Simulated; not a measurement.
Reactions of `C[SiH2]C(=N)N`.

Computed with an electronic-structure code on PBE0-D4/def2-TZVP structures; ΔE is electronic, products minus reactants. CCSD(T)/CBS adds triple-zeta CCSD(T) − MP2 to the extrapolated MP2 energy (def2 sets, frozen cores). This one scheme is used for every species. For Br outer-core shells are correlated without core-valence functions, which leaves a few kJ/mol of doubt a bond. Scalar relativity is left out up to krypton. Each species was taken in one conformer, which may not be the lowest.

(1) Order these by ΔE at CCSD(T)/CBS, lowest first. (Best estimate.)
A. `C[SiH2]C(=N)N` + `O[SiH](F)O[SiH2]F` → `CO[SiH](F)O[SiH2]F` + `N=C(N)[SiH3]`
B. `C[SiH2]C(=N)N` + `CCSB(O)O` → `C[SiH2]SB(O)O` + `CCC(=N)N`
C. `C[SiH2]C(=N)N` + `FC(S)S` → `CC(F)(S)S` + `N=C(N)[SiH3]`
D. `C[SiH2]C(=N)N` + HBr → `N=C(N)Br` + `C[SiH3]`

Largest T1 diagnostic: 0.014, for `N=C(N)[SiH3]`.

Results:

(1) B (-24.7 kcal/mol), C (+6.4 kcal/mol), D (+10.0 kcal/mol), A (+25.2 kcal/mol).

Wall-clock times of runs on species here: PBE0-D4/def2-TZVP vibrational analysis (6 runs), 3.5 s to 4.4 min each. They ran on 2 to 4 threads of various AMD EPYC and Arm Neoverse processors (where recorded). Some shared hosts; development build.
